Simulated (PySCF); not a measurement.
Compound: (CF3CO)2O, C4F6O3.
Numbering: `[O:1]=[C:2]([O:3][C:4](=[O:5])[C:6]([F:7])([F:8])[F:9])[C:10]([F:11])([F:12])[F:13]`

Level: PBE0/pcSseg-1 in PySCF, non-relativistic, on one gas-phase PBE0-D3(BJ)/def2-SVP geometry that isn't relaxed in the solvent. The solvent is an IEF-PCM continuum (Bondi radii, 1.10 Å for H, scaled by 1.2). The model holds no explicit solvent molecules, cavitation or dispersion.

Gas phase at PBE0/pcSseg-1: HOMO -9.56 eV, LUMO -2.65 eV, dipole 1.25 D.

Task: What does the continuum do to the energy, the frontier levels and the dipole at PBE0/pcSseg-1 in cyclohexane, chloroform and acetonitrile?

Result: 
| solvent | ε | E(solvent) − E(gas) (kcal/mol) | polarisation term (kcal/mol) | distortion of the solute (kcal/mol) | HOMO (eV) | LUMO (eV) | dipole (D) |
| --- | --- | --- | --- | --- | --- | --- | --- |
| cyclohexane | 2.017 | -1.72 | -1.78 | 0.06 | -9.49 | -2.55 | 1.39 |
| chloroform | 4.711 | -3.29 | -3.51 | 0.22 | -9.44 | -2.47 | 1.52 |
| acetonitrile | 35.69 | -4.76 | -5.22 | 0.46 | -9.40 | -2.41 | 1.63 |

Polarisation term: ½ Σ q·V over the induced surface charges. Distortion: the rise of the solute's own energy as its density leaves the gas-phase optimum. From cyclohexane to acetonitrile the lowering changes by a factor 2.77, Onsager's factor (ε − 1)/(2ε + 1) by 2.37 and ε itself by 17.7.

Task: Which radius a makes the point-dipole formula ΔE = −[(ε − 1)/(2ε + 1)]·μ²/a³ give the value in acetonitrile, with the gas-phase dipole?

Result: μ = 0.493 au and |ΔE| = 0.00758 Eh give a = 1.32 Å; the farthest nucleus lies 3.50 Å from the centroid of the nuclei, so such a sphere wouldn't even hold the nuclei. The formula assumes a rigid point dipole at the centre of a sphere.

Task: Which ESP-fitted charges (PBE0/pcSseg-1) respond most in acetonitrile (means over atoms taken as equivalent)?

Result: 
```csv
atoms,environment,gas (e),solvent (e),change
C2/C4,anhydride carbonyl carbon,+0.714,+0.780,+0.066
O1/O5,anhydride carbonyl oxygen,-0.406,-0.455,-0.049
O3,anhydride bridging oxygen,-0.556,-0.575,-0.019
C6/C10,CF3 carbon,+0.422,+0.433,+0.011
F7 (×6),fluorine of a CF3 group,-0.151,-0.157,-0.006
```

Conformer computed: `[O:1]=[C:2]([O:3][C:4](=[O:5])[C:6]([F:7])([F:8])[F:9])[C:10]([F:11])([F:12])[F:13]`: O1–C2–O3–C4 21°, C2–O3–C4–O5 21°, O3–C4–C6–F7 -61°, O1–C2–C10–F11 119°.

Timing: 4 timed runs behind this (PBE0/pcSseg-1 NMR shielding; inputs of 13 atoms) took 23 to 44 s of wall time each, on 1 to 2 threads of Intel Xeon Platinum 8375C or Intel Xeon Platinum 8488C. The hosts were shared with other jobs, which can slow a run.
